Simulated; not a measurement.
Reactions of `C[SiH](O)Cl`.

Calculated with an electronic-structure code (gas phase, PBE0-D4/def2-TZVP geometries, no zero-point term in ΔE). CCSD(T)/CBS adds triple-zeta CCSD(T) − MP2 to the extrapolated MP2 energy (def2 sets, frozen cores). This one scheme is used for every species, atoms too. Functionals use def2-TZVPP. No spin–orbit coupling; open shells (•) take unrestricted orbitals. Spin–orbit coupling would lower the free atoms: a little for F. Elements past krypton have def2 core potentials. Bonds to Sb, Zn are less sure, by a few kJ/mol each and by 10 to 20 or more in all where they break to atoms, as the def2 sets lack core-valence functions. Scalar relativity is left out up to krypton. One conformer a species, not always the lowest.

```json
{"reaction": "`C[SiH](O)Cl` + F• → `[CH2][SiH](O)Cl`• + H–F", "PBE-D4 (kJ/mol)": "-146", "PBE0-D4 (kJ/mol)": "-127", "HF/CBS(def2) (kJ/mol)": "-64"}
{"reaction": "`C[SiH](O)Cl` + `[F][Zn][CH2]S` → `C[Si](O)(F)Cl` + `S[CH2][ZnH]`", "PBE-D4 (kJ/mol)": "-72", "PBE0-D4 (kJ/mol)": "-78", "HF/CBS(def2) (kJ/mol)": "-77"}
{"reaction": "`C[SiH](O)Cl` + `[NH2][SbH][NH2]` → `C[Si](N)(O)Cl` + `[NH2][SbH2]`", "PBE-D4 (kJ/mol)": "-75", "PBE0-D4 (kJ/mol)": "-83", "HF/CBS(def2) (kJ/mol)": "-86"}
{"reaction": "`C[SiH](O)Cl` + `[SiH3]`• → `[CH2][SiH](O)Cl`• + SiH₄", "PBE-D4 (kJ/mol)": "62", "PBE0-D4 (kJ/mol)": "58", "HF/CBS(def2) (kJ/mol)": "22"}
{"reaction": "`C[SiH](O)Cl` + `CBC1[SiH2][SiH2]1` → `CB[SiH](O)Cl` + `CC1[SiH2][SiH2]1`", "PBE-D4 (kJ/mol)": "132", "PBE0-D4 (kJ/mol)": "138", "HF/CBS(def2) (kJ/mol)": "138"}
{"reaction": "`C[SiH](O)Cl` + silanol → `O[SiH2][SiH](O)Cl` + CH₄", "PBE-D4 (kJ/mol)": "0", "PBE0-D4 (kJ/mol)": "6", "HF/CBS(def2) (kJ/mol)": "29"}
{"reaction": "`C[SiH](O)Cl` + `OB[SiH](F)[AlH2]` → `C[SiH]([AlH2])Cl` + `OB[SiH](O)F`", "PBE-D4 (kJ/mol)": "3", "PBE0-D4 (kJ/mol)": "1", "HF/CBS(def2) (kJ/mol)": "-4"}
{"reaction": "`C[SiH](O)Cl` + `[OH]`• → `[CH2][SiH](O)Cl`• + H₂O", "PBE-D4 (kJ/mol)": "-74", "PBE0-D4 (kJ/mol)": "-64", "HF/CBS(def2) (kJ/mol)": "-25"}
{"reaction": "`C[SiH](O)Cl` + `N#C/C=C/F` → `C[Si](O)(Cl)C#N` + `C=CF`", "PBE-D4 (kJ/mol)": "-41", "PBE0-D4 (kJ/mol)": "-44", "HF/CBS(def2) (kJ/mol)": "-52"}
{"reaction": "`C[SiH](O)Cl` + `O[SiH2][AlH2]` → `C[SiH](Cl)[SiH2]O` + `[OH][AlH2]`", "PBE-D4 (kJ/mol)": "-42", "PBE0-D4 (kJ/mol)": "-37", "HF/CBS(def2) (kJ/mol)": "-24"}
```

(1) Give the CCSD(T)/CBS values in the same order. (Best estimate.)

Largest T1 diagnostic: 0.016, for `[F][Zn][CH2]S`.

Answers

(1) The calculation gave: -139, -73, -76, 50, 144, 17, -2, -72, -56, -39 kJ/mol.

Wall-clock times of runs on species here (2 to 14 atoms): PBE-D4/def2-TZVPP single point (28 runs), 0.2 to 4.3 s each; PBE0-D4/def2-TZVPP single point (28 runs), 0.15 to 5.5 s each; PBE0-D4/def2-TZVP relaxation (28 runs), 0.76 to 90 s each; PBE0-D4/def2-TZVP vibrational analysis (23 runs), 0.8 s to 3.6 min each; CCSD(T)/def2-TZVPP single point (26 runs), 0.25 s to 12 min each. They ran on 2 to 4 threads of various AMD EPYC, Arm Neoverse and Intel Xeon processors (where recorded). Some hosts were shared, so the times are rough. The program was a development build.
